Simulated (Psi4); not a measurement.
H$_{9}$NSi$_{3}$, triplet, at a GFN2-xTB geometry (a higher spin typed on purpose: for a closed-shell molecule this is an excited state); MP2/STO-3G (Psi4).

A correct input:

The Psi4 input:
```
memory 2 GB

molecule {
0 3
Si    0.29588846    1.70251023    0.48373777
N    -0.00000000    0.00000000    0.00000000
Si   -1.65400544   -0.53010415   -0.45094223
Si    1.35811698   -1.17240608   -0.03279554
H    -1.01382701    2.33135297    0.38956111
H     0.85534829    1.52194590    1.82432035
H     1.30231079    2.10473084   -0.50017945
H    -1.95043645    0.38073295   -1.55785906
H    -1.49893954   -1.94102467   -0.77486335
H    -2.39739895   -0.20205199    0.76664074
H     0.87160691   -2.19407132    0.89578860
H     1.31856941   -1.61128638   -1.42871119
H     2.51276655   -0.39032830    0.38530224
}

set {
  basis sto-3g
  reference uhf
}

energy('mp2')
print_variables()
```

It converges to -915.73875 Eh.

Edit:
```diff
   basis sto-3g
-  reference uhf
 }
```

Q: What happens when this is run?

A: The reference was left at its restricted default for an open shell. The program stops before any SCF cycle: `Fatal Error: RHF: RHF reference is only for singlets.`.

Edit:
```diff
+symmetry d2h
 }
```

Q: What does the program do after this edit?

A: A point group was forced that the molecule lacks. The program stops before any SCF cycle: `Fatal Error: User specified point group (D2h) is not a subgroup of the highest`.

Edit:
```diff
   reference uhf
+  scf_type rijcosx
 }
```

Q: What does the program do after this edit?

A: scf_type has a value that isn't offered. The program stops before any SCF cycle: `Fatal Error: RIJCOSX is not a valid choice`.

Edit:
```diff
+H     1.30231079    2.10473084   -0.50017945
```

Q: What does the program do after this edit?

A: The line of atom 7 was pasted twice. The program stops before any SCF cycle: `qcelemental.exceptions.ValidationError: Following atoms are too close: [(6, np.int64(7), np.float64(0.0))]`.
